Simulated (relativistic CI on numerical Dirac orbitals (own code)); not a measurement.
## Slater and spin-orbit integrals, Lr+

Computed by Dirac-Coulomb-Breit CI, separate exchange-only KLI orbitals for each configuration, a model potential for QED, valence Slater integrals scaled by 0.85, P86 correlation energy added to each configuration (own radial code, finite nucleus).

Slater integrals F^k, G^k are unscaled and averaged over j, outside the closed core [Rn]; ζ comes from projecting the Hamiltonian with its Breit term on Σ l·s of the shell.

- 5f14 7s 6d: G^2(7s,6d) = 27546, ζ(6d) = 1274.1 cm⁻¹; <r>(7s) = 3.277, <r^2>(7s) = 12.07, <r>(6d) = 2.806, <r^2>(6d) = 9.425 (bohr units).
- 5f14 6d2: F^2(6d,6d) = 35377, F^4(6d,6d) = 22800, ζ(6d) = 1049.1 cm⁻¹; <r>(6d) = 2.833, <r^2>(6d) = 9.618 (bohr units).
- 5f14 7s 7p: G^1(7s,7p) = 27154, ζ(7p) = 7388.9 cm⁻¹; <r>(7s) = 3.218, <r^2>(7s) = 11.65, <r>(7p) = 4.47, <r^2>(7p) = 22.51 (bohr units).

Task: Give the Racah parameters of the d shell in 5f14 6d2.

Result: B = F²/49 − 5F⁴/441 = 463 cm⁻¹ and C = 35F⁴/441 = 1810 cm⁻¹; values fitted to spectra at such low charge are typically 15 to 30 % smaller.

In this model ζ of a weakly bound d, f or g electron outside closed shells comes out too small, for d by up to a factor of two or three and at times with the wrong sign; that of an outer p electron is too small as well.

Correlation outside the listed configurations is missing or only estimated: errors of thousands of cm⁻¹ between configurations and terms are usual at this charge. Rates and lifetimes follow the computed energies and can be off by large factors. The fine structure of a lone outer electron comes out too small, for d and f at times inverted, and misplaced configurations move strength between like terms.

Averages of the first 10 configurations, taken without configuration mixing, which lowers the lowest level and can move excited configurations by several eV; other configurations of the list can lie among them:

| Configuration | Parity | States | Average energy above the lowest level (eV) |
| --- | --- | --- | --- |
| 5f14 7s2 | even | 1 | 0.4 |
| 5f14 7s 6d | even | 20 | 3.0 |
| 5f14 6d2 | even | 45 | 6.3 |
| 5f14 7s 7p | odd | 12 | 4.8 |
| 5f14 7p2 | even | 15 | 10.6 |
| 5f14 7s 7d | even | 20 | 9.5 |
| 5f14 6d 7p | odd | 60 | 7.8 |
| 5f14 7s 8s | even | 4 | 8.2 |
| 5f14 6d 7d | even | 100 | 11.8 |
| 5f14 7s 8p | odd | 12 | 9.8 |

The calculation behind this took 4.6 s (wall time) on one thread (processor not recorded).
